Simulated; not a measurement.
A set of 12 reactions (group exchange), with CCSD(T)/CBS values in kJ/mol:

```tsv
reaction	ΔE
`CC(=O)C1CC1` + `[CH3][AlH2]` → `[CH3][AlH][CH]1CC1` + `CC=O`	1.4
`[F][SnH]([F])[SiH3]` + `FC(Br)I` → `[F][SnH]([F])[I]` + `FC([SiH3])Br`	-120.0
`F[CH2][GeH2][SH]` + `COC1=NC1` → `[SH][GeH2][C]1=NC1` + `COCF`	-23.0
`C#CC[TeH]` + `C[O][GeH3]` → `[GeH3][O]C[TeH]` + `C#CC`	-6.4
`CB[Te]C` + `CC=S` → `C[Te]C(C)=S` + `BC`	77.4
`FC[SiH2][SiH2]F` + `COC` → `COC[SiH2]F` + `FC[SiH3]`	11.1
`[SiH3]CC1C[SiH2]1` + `[CH]1=[CH][GeH2]1` → `[SiH3][C]1=[CH][GeH2]1` + `CC1C[SiH2]1`	-32.3
`FC1(F)C[SiH]1[SiH3]` + `[AlH2][SiH2][SiH3]` → `[AlH2][SiH2][SiH2][SiH3]` + `FC1(F)C[SiH2]1`	-6.2
`C#CCC#N` + `C#CC#N` → `N#CC#CC#N` + `C#CC`	-6.0
`C=C=C(O)[SiH2]O` + `NCF` → `NC(F)[SiH2]O` + `C=C=CO`	36.5
`FCO[SiH2][SeH]` + `O=CC[SiH3]` → `O=CC([SiH3])[SeH]` + `FCO[SiH3]`	113.8
`[GeH3][B]1O[SiH2]1` + `CCN` → `NC[CH2][GeH3]` + `B1O[SiH2]1`	21.7
```

Gas-phase electronic energies from the program, PBE0-D4/def2-TZVP geometries. CBS: MP2 limit from def2 TZ/QZ plus the TZ coupled-cluster correction, frozen cores. This one scheme is used for every species. DFT in def2-TZVPP. B3LYP here is the variant with VWN-RPA as its local correlation; programs differ in this. def2 core potentials past Kr. For Br, Ge, I, Se, Sn, Te outer-core shells are correlated without core-valence functions, which leaves a few kJ/mol of doubt a bond. Scalar relativity is left out up to krypton. One conformer a species, not always the lowest. Close contacts that the SMILES don't draw, and that count in the energies: H···Al 2.01 Å in `[AlH2][SiH2][SiH2][SiH3]`.

(1) Give the mean, mean absolute and largest difference (level minus CCSD(T)/CBS, kJ/mol) for: B3LYP-D4, ωB97X-V, ωB97M-V, PBE, r2SCAN, PBE0, B3LYP, HF/def2-TZVPP, MP2/def2-TZVPP, CCSD/def2-TZVPP, CCSD(T)/def2-TZVPP, HF/def2-QZVPP, HF/CBS(def2), MP2/CBS(def2). (Estimate.)

The largest T1 diagnostic in the set is 0.017, for `B1O[SiH2]1` (customary mark 0.02).

CCSD(T)/CBS is a level of theory with its own doubt, and the functionals carry their triple-zeta basis error, so these figures describe this set and don't rank the functionals.

## Answers

(1) Computed: 
| level | mean | mean absolute | largest |
| --- | --- | --- | --- |
| B3LYP-D4 | 0.0 | 4.9 | -17.6 |
| ωB97X-V | 2.2 | 2.7 | 6.3 |
| ωB97M-V | 0.8 | 2.8 | 5.6 |
| PBE | 1.2 | 8.4 | -29.1 |
| r2SCAN | -0.4 | 6.1 | -26.1 |
| PBE0 | 2.3 | 5.5 | -16.0 |
| B3LYP | 1.4 | 5.8 | -19.2 |
| HF/def2-TZVPP | 4.7 | 9.8 | 23.6 |
| MP2/def2-TZVPP | -1.6 | 4.1 | -11.5 |
| CCSD/def2-TZVPP | 2.1 | 2.3 | 9.2 |
| CCSD(T)/def2-TZVPP | 1.0 | 2.1 | 6.0 |
| HF/def2-QZVPP | 4.3 | 10.0 | -24.6 |
| HF/CBS(def2) | 4.3 | 10.0 | -24.8 |
| MP2/CBS(def2) | -2.6 | 3.7 | -10.1 |

Wall-clock times of runs on species here (5 to 15 atoms): PBE0-D4/def2-TZVPP single point (47 runs), 0.75 to 6 s each on 2 to 4 threads, plus one NVIDIA H100 GPU for one of the runs; CCSD(T)/def2-QZVPP single point (3 runs), 6.5 s to 6.2 min each on 2 threads, plus one NVIDIA H100 GPU for 2 of the runs; MP2/def2-QZVPP single point (42 runs), 4.1 to 55 s each on 2 to 4 threads, plus one NVIDIA H100 GPU for one of the runs; CCSD(T)/def2-TZVPP single point (47 runs), 2.4 s to 22 min each on 2 to 4 threads, plus one NVIDIA H100 GPU for 2 of the runs. They ran on various AMD EPYC, Arm Neoverse and Intel Xeon processors (where recorded). Some hosts and some GPUs were shared, so the times are rough. The program was a development build.
